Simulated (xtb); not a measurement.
Relaxation of H9Si4 (intended: SMILES [SiH3][SiH][SiH2][SiH3]; torsions set: Si1-Si2-Si3-Si4 = 90 deg, Si2-Si3-Si4-H11 = 60 deg). Method: GFN2-xTB as run in xtb 6.7.1.

```bash
xtb start.xyz --gfn 2 --chrg 0 --uhf 1 --ohess vtight --cycles 600 --iterations 500
```

```xyz
13

Si    -1.685336     1.985279    -1.168756
Si     0.196243     0.669530    -1.224836
Si     1.279688    -0.239971     0.598753
Si     0.528683    -2.338674     1.222747
H     -1.927270     2.671602    -2.440863
H     -1.700849     3.039300    -0.141411
H     -2.866810     1.156378    -0.899606
H      1.160016     1.229446    -2.205991
H      2.723467    -0.298511     0.292856
H      1.249167     0.637895     1.789883
H      0.662570    -3.363527     0.188459
H      1.266438    -2.834131     2.389635
H     -0.885724    -2.314668     1.599051
```

Output:

```
   -------------------------------------------------
          |                Calculation Setup                |
           -------------------------------------------------

          program call               : xtb start.xyz --gfn 2 --chrg 0 --uhf 1 --ohess vtight --cycles 600 --iterations 500
          coordinate file            : start.xyz


           -------------------------------------------------
          |                 G F N 2 - x T B                 |
           -------------------------------------------------

        Reference                      10.1021/acs.jctc.8b01176
      * Hamiltonian:
        H0-scaling (s, p, d)           1.850000    2.230000    2.230000
        zeta-weighting                 0.500000
      * Dispersion:
        s8                             2.700000
        a1                             0.520000
        a2                             5.000000
        s9                             5.000000
      * Repulsion:
        kExp                           1.500000    1.000000
        rExp                           1.000000
      * Coulomb:
        alpha                          2.000000
        third order                    shell-resolved
        anisotropic                    true
        a3                             3.000000
        a5                             4.000000
        cn-shift                       1.200000
        cn-exp                         4.000000
        max-rad                        5.000000


          ...................................................
          :                      SETUP                      :
          :.................................................:
          :  # basis functions                  49          :
          :  # atomic orbitals                  45          :
          :  # shells                           21          :
          :  # electrons                        25          :
          :  max. iterations                   500          :
          :  Hamiltonian                  GFN2-xTB          :
          :  restarted?                      false          :
          :  GBSA solvation                  false          :
          :  PC potential                    false          :
          :  electronic temp.          300.0000000     K    :
          :  accuracy                    1.0000000          :
          :  -> integral cutoff          0.2500000E+02      :
          :  -> integral neglect         0.1000000E-07      :
          :  -> SCF convergence          0.1000000E-05 Eh   :
          :  -> wf. convergence          0.1000000E-03 e    :
          :  Broyden damping             0.4000000          :
          :  net charge                          0          :
          :  unpaired electrons                  1          :
          ...................................................

 iter      E             dE          RMSdq      gap      omega  full diag
   1    -11.3881138 -0.113881E+02  0.538E+00    2.37       0.0  T
   2    -11.5125733 -0.124460E+00  0.319E+00    1.81       1.0  T
   3    -11.5158329 -0.325964E-02  0.177E+00    2.09       1.0  T
   4    -11.5177703 -0.193737E-02  0.997E-01    1.88       1.0  T
   5    -11.5189112 -0.114092E-02  0.294E-01    1.94       1.0  T
   6    -11.5189407 -0.294487E-04  0.185E-01    1.92       1.0  T
   7    -11.5189427 -0.196696E-05  0.855E-02    1.93       1.0  T
   8    -11.5189618 -0.190988E-04  0.454E-02    1.93       1.0  T
   9    -11.5189624 -0.625161E-06  0.248E-02    1.93       1.1  T
  10    -11.5189629 -0.540517E-06  0.127E-02    1.93       2.2  T
  11    -11.5189630 -0.750323E-07  0.663E-03    1.93       4.2  T
  12    -11.5189631 -0.859086E-07  0.272E-03    1.93      10.2  T
  13    -11.5189631 -0.853770E-08  0.117E-03    1.93      23.7  T
  14    -11.5189631 -0.351610E-08  0.306E-04    1.93      90.6  T
  15    -11.5189631 -0.445866E-11  0.210E-04    1.93     131.9  T

   *** convergence criteria satisfied after 15 iterations ***

         #    Occupation            Energy/Eh            Energy/eV
      -------------------------------------------------------------
         1        2.0000           -0.7680758             -20.9004
       ...           ...                  ...                  ...
         7        2.0000           -0.4210856             -11.4583
         8        2.0000           -0.4203145             -11.4373
         9        2.0000           -0.4198776             -11.4254
        10        2.0000           -0.3983718             -10.8402
        11        2.0000           -0.3728862             -10.1467
        12        2.0000           -0.3492645              -9.5040
        13        1.0000           -0.2841483              -7.7321 (HOMO)
        14                         -0.2131494              -5.8001 (LUMO)
        15                         -0.2059845              -5.6051
        16                         -0.1932225              -5.2579
        17                         -0.1852041              -5.0397
[...]
                xx          xy          yy          xz          yz          zz
 q only:       -2.507       1.624      -0.715      -0.103       2.942       3.222
  q+dip:       -2.286       0.317       0.870       1.052       2.186       1.416
   full:       -2.396       1.504       0.754       0.537       2.751       1.642

           -------------------------------------------------
          |                Geometry Summary                 |
           -------------------------------------------------

      molecular mass/u    :      121.4134616
   center of mass at/Å    :        0.1221133       0.0320043      -0.1682759
  moments of inertia/u·Å² :        0.1347803E+03   0.4705266E+03   0.5800511E+03
rotational constants/cm⁻¹ :        0.1250749E+00   0.3582716E-01   0.2906232E-01

 * 12 selected distances

     #   Z          #   Z                                           value/Å
     1  14 Si       2  14 Si                                      2.2938437
     2  14 Si       3  14 Si                                      2.3055907
     3  14 Si       4  14 Si                                      2.3090233 (max)
     1  14 Si       5   1 H                                       1.4674366
     1  14 Si       6   1 H                                       1.4708003
     1  14 Si       7   1 H                                       1.4671065
     2  14 Si       8   1 H                                       1.4808665
     3  14 Si       9   1 H                                       1.4769970
     3  14 Si      10   1 H                                       1.4797577
     4  14 Si      11   1 H                                       1.4636195 (min)
     4  14 Si      12   1 H                                       1.4637090
     4  14 Si      13   1 H                                       1.4648123

 * 2 distinct bonds (by element types)

   Z      Z             #   av. dist./Å        max./Å        min./Å
   1 H   14 Si          9     1.4705673     1.4808665     1.4636195
  14 Si  14 Si          3     2.3028193     2.3090233     2.2938437

           -------------------------------------------------
          |               Frequency Printout                |
           -------------------------------------------------
 projected vibrational frequencies (cm⁻¹)
eigval :       -0.00    -0.00    -0.00     0.00     0.00     0.00
eigval :       16.07    28.66    49.49    59.91   120.04   270.39
eigval :      327.37   371.03   394.76   421.44   435.69   440.56
eigval :      467.70   539.03   546.90   580.55   617.48   781.79
eigval :      796.08   810.52   817.12   832.30   845.60   854.91
eigval :     2064.28  2074.92  2110.68  2165.86  2204.09  2208.53
eigval :     2232.89  2241.30  2246.18
 reduced masses (amu)
   1: 24.79   2: 24.04   3: 25.24   4: 25.92   5: 24.95   6: 23.27   7: 18.72   8:  1.86
   9:  8.31  10: 17.55  11: 23.88  12:  4.95  13:  4.67  14: 20.87  15:  4.10  16:  5.76
  17:  6.16  18:  6.31  19: 23.16  20:  3.89  21: 22.69  22:  5.71  23:  4.48  24:  3.50
  25:  3.13  26:  2.06  27:  1.83  28:  1.79  29:  1.81  30:  2.18  31:  1.89  32:  1.92
  33:  1.77  34:  1.98  35:  2.05  36:  1.48  37:  1.95  38:  2.09  39:  1.53
 IR intensities (km·mol⁻¹)
   1:  0.03   2:  0.01   3:  0.02   4:  0.00   5:  0.05   6:  0.05   7:  0.06   8:  0.01
   9:  0.67  10:  0.31  11:  0.89  12: 10.51  13: 32.63  14: 10.55  15: 54.57  16: 48.85
  17:  8.50  18: 20.97  19: 12.55  20: 39.28  21: 35.95  22:631.71  23:359.04  24:316.77
  25:852.41  26:164.78  27:158.58  28:146.33  29:152.93  30:120.66  31:356.77  32:283.97
  33:205.57  34:347.44  35:440.63  36:142.34  37:381.83  38:428.00  39:179.27
 Raman intensities (Ä⁴*amu⁻¹)
   1:  0.00   2:  0.00   3:  0.00   4:  0.00   5:  0.00   6:  0.00   7:  0.00   8:  0.00
   9:  0.00  10:  0.00  11:  0.00  12:  0.00  13:  0.00  14:  0.00  15:  0.00  16:  0.00
Molecule has no symmetry elements
It seems to be the C1 point group
  17:  0.00  18:  0.00  19:  0.00  20:  0.00  21:  0.00  22:  0.00  23:  0.00  24:  0.00
  25:  0.00  26:  0.00  27:  0.00  28:  0.00  29:  0.00  30:  0.00  31:  0.00  32:  0.00
  33:  0.00  34:  0.00  35:  0.00  36:  0.00  37:  0.00  38:  0.00  39:  0.00
 output can be read by thermo (or use thermo option).
 writing <g98.out> molden fake output.
 recommended (thermochemical) frequency scaling factor: 1.0
           -------------------------------------------------
          |             Thermodynamic Functions             |
           -------------------------------------------------

c1  symmetry found (for desy threshold:  0.10E+00) used in thermo

          ...................................................
          :                      SETUP                      :
          :.................................................:
          :  # frequencies                          33      :
          :  # imaginary freq.                       0      :
          :  linear?                             false      :
          :  only rotor calc.                    false      :
          :  symmetry                               c1      :
          :  rotational number                       1      :
          :  scaling factor                  1.0000000      :
          :  rotor cutoff                   50.0000000 cm⁻¹ :
          :  imag. cutoff                  -20.0000000 cm⁻¹ :
          :.................................................:

    mode    ω/cm⁻¹     T·S(HO)/kcal·mol⁻¹    T·S(FR)/kcal·mol⁻¹   T·S(vib)
   ------------------------------------------------------------------------
       1     16.07    -2.10754 (  1.06%)    -1.39203 ( 98.94%)    -1.39958
       2     28.66    -1.76510 (  9.74%)    -1.22099 ( 90.26%)    -1.27399
       3     49.49    -1.44239 ( 48.97%)    -1.05935 ( 51.03%)    -1.24692
       4     59.91    -1.32975 ( 67.34%)    -1.00275 ( 32.66%)    -1.22295
       5    120.04    -0.92416 ( 97.08%)    -0.79698 (  2.92%)    -0.92045
       6    270.39    -0.47517 ( 99.88%)    -0.55650 (  0.12%)    -0.47527
   ------------------------------------------------------------------------

   temp. (K)  partition function   enthalpy   heat capacity  entropy
                                   cal/mol     cal/K/mol   cal/K/mol   J/K/mol
 298.15  VIB  0.268E+05             4985.977     27.781     31.939
         ROT  0.463E+06              888.752      2.981     28.907
         INT  0.124E+11             5874.730     30.762     60.846
         TR   0.129E+28             1481.254      4.968     40.278
         TOT                        7355.9836    35.7299   101.1241   423.1032

       T/K    H(0)-H(T)+PV         H(T)/Eh          T*S/Eh         G(T)/Eh
   ------------------------------------------------------------------------
    298.15    0.117225E-01    0.822867E-01    0.480473E-01    0.342394E-01
   ------------------------------------------------------------------------

         :::::::::::::::::::::::::::::::::::::::::::::::::::::
         ::                  THERMODYNAMIC                  ::
         :::::::::::::::::::::::::::::::::::::::::::::::::::::
         :: total free energy         -11.385617734103 Eh   ::
         ::.................................................::
         :: total energy              -11.419857133541 Eh   ::
         :: zero point energy           0.070564211479 Eh   ::
         :: G(RRHO) w/o ZPVE           -0.036324812040 Eh   ::
         :: G(RRHO) contrib.            0.034239399438 Eh   ::
         :::::::::::::::::::::::::::::::::::::::::::::::::::::

optimized geometry written to: xtbopt.xyz


           -------------------------------------------------
          | TOTAL ENERGY              -11.419857133541 Eh   |
          | TOTAL ENTHALPY            -11.337570415994 Eh   |
          | TOTAL FREE ENERGY         -11.385617734103 Eh   |
          | GRADIENT NORM               0.000385877437 Eh/α |
          | HOMO-LUMO GAP               2.101809690554 eV   |
           -------------------------------------------------
```

xtb reports convergence, with a final gradient norm of 0.00039 Eh/bohr and no imaginary frequencies.
